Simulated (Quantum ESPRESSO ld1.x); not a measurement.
The run below uses ld1.x (Quantum ESPRESSO 7.5).

```
 &input
    atom='Np',
    iswitch=1,
    rel=1,
    dft='BLYP',
    config='[Rn] 5f5',
    verbosity='high',
    prefix='ld1',
    max_out_wfc=37,
    file_charge='ld1.rho',
 /
```

Standard output:

```
     Program LD1 v.7.5 starts

     --------------------------- All-electron run ----------------------------

     scalar relativistic calculation

     atomic number is 93.00
     dft =BLYP   lsd =0 sic =0 latt =0  beta=0.20 tr2=1.0E-14
     Exchange-correlation= BLYP
                           (   1   3   1   3   0   0   0)
     mesh =2143 r(mesh) =  99.82319 a.u. xmin = -8.00 dx = 0.00800
     1 Ry =  13.60569312 eV, c = 137.03599908

     n l     nl                  e(Ry)          e(Ha)          e(eV)
     1 0     1S 1( 2.00)   -8764.658590208   -4382.329295104-119249.2551062
     2 0     2S 1( 2.00)   -1646.147216290    -823.073608145 -22396.9738601
     2 1     2P 1( 6.00)   -1361.411469312    -680.705734656 -18522.9466656
     3 0     3S 1( 2.00)    -417.615447336    -208.807723668  -5681.9476199
     3 1     3P 1( 6.00)    -338.842611266    -169.421305633  -4610.1885859
     4 0     4S 1( 2.00)    -107.633613853     -53.816806927  -1464.4299198
     4 1     4P 1( 6.00)     -81.932745533     -40.966372766  -1114.7517924
     3 2     3D 1(10.00)    -271.924690082    -135.962345041  -3699.7238858
     5 0     5S 1( 2.00)     -24.591937561     -12.295968780   -334.5903557
     5 1     5P 1( 6.00)     -16.607204772      -8.303602386   -225.9525318
     4 2     4D 1(10.00)     -56.550689077     -28.275344539   -769.4113215
     6 0     6S 1( 2.00)      -4.422560796      -2.211280398    -60.1720050
     5 2     5D 1(10.00)      -8.338777367      -4.169388683   -113.4548459
     4 3     4F 1(14.00)     -29.784844743     -14.892422372   -405.2434573
     6 1     6P 1( 6.00)      -2.556167636      -1.278083818    -34.7784324
     5 3     5F 1( 5.00)      -1.041970237      -0.520985119    -14.1767273

     final scf error:  4.4E-15 reached in  36 iterations

     Etot =  -57535.980970 Ry,  -28767.990485 Ha, -782816.900607 eV

     Ekin =   68086.323072 Ry,   34043.161536 Ha,  926361.617591 eV
     Encl = -145960.696119 Ry,  -72980.348059 Ha,-1985896.439411 eV
     Eh   =   21303.062596 Ry,   10651.531298 Ha,  289842.932256 eV
     Exc  =    -964.670519 Ry,    -482.335259 Ha,  -13125.011043 eV

     normalization and overlap integrals

     s(1S/1S) =  1.000000  <r> =   0.0134  <r2> =    0.0003  r(max) =   0.0079
     s(1S/2S) = -0.055757
     s(1S/3S) = -0.024349
     s(1S/4S) = -0.012383
     s(1S/5S) = -0.006246
     s(1S/6S) = -0.002769
     s(2S/2S) =  1.000000  <r> =   0.0563  <r2> =    0.0038  r(max) =   0.0476
     s(2S/3S) = -0.016077
     s(2S/4S) = -0.007771
     s(2S/5S) = -0.003872
     s(2S/6S) = -0.001712
     s(2P/2P) =  1.000000  <r> =   0.0527  <r2> =    0.0034  r(max) =   0.0406
     s(2P/3P) = -0.012058
     s(2P/4P) = -0.005561
     s(2P/5P) = -0.002651
     s(2P/6P) = -0.001034
     s(3S/3S) =  1.000000  <r> =   0.1454  <r2> =    0.0242  r(max) =   0.1347
     s(3S/4S) = -0.005782
     s(3S/5S) = -0.002766
     s(3S/6S) = -0.001212
     s(3P/3P) =  1.000000  <r> =   0.1500  <r2> =    0.0261  r(max) =   0.1380
     s(3P/4P) = -0.004732
     s(3P/5P) = -0.002166
     s(3P/6P) = -0.000838
     s(4S/4S) =  1.000000  <r> =   0.3145  <r2> =    0.1116  r(max) =   0.2998
     s(4S/5S) = -0.002029
     s(4S/6S) = -0.000865
     s(4P/4P) =  1.000000  <r> =   0.3395  <r2> =    0.1308  r(max) =   0.3196
     s(4P/5P) = -0.001626
     s(4P/6P) = -0.000614
     s(3D/3D) =  1.000000  <r> =   0.1365  <r2> =    0.0218  r(max) =   0.1121
     s(3D/4D) = -0.003479
     s(3D/5D) = -0.001408
     s(5S/5S) =  1.000000  <r> =   0.6526  <r2> =    0.4759  r(max) =   0.6209
     s(5S/6S) = -0.000576
     s(5P/5P) =  1.000000  <r> =   0.7360  <r2> =    0.6079  r(max) =   0.6889
     s(5P/6P) = -0.000400
     s(4D/4D) =  1.000000  <r> =   0.3520  <r2> =    0.1425  r(max) =   0.3222
     s(4D/5D) = -0.001182
     s(6S/6S) =  1.000000  <r> =   1.4482  <r2> =    2.3437  r(max) =   1.3276
     s(5D/5D) =  1.000000  <r> =   0.8640  <r2> =    0.8482  r(max) =   0.7768
     s(4F/4F) =  1.000000  <r> =   0.3474  <r2> =    0.1411  r(max) =   0.2812
     s(4F/5F) = -0.000552
     s(6P/6P) =  1.000000  <r> =   1.8018  <r2> =    3.6536  r(max) =   1.5958
     s(5F/5F) =  1.000000  <r> =   1.4629  <r2> =    2.6912  r(max) =   1.0360

     ------------------------ End of All-electron run ------------------------
```

Run on one thread of a shared host, so times are rough (Intel(R) Xeon(R) Processor @ 2.60GHz): 0.86 s of CPU time, 0.91 s wall, 36 iterations on 2143 mesh points.
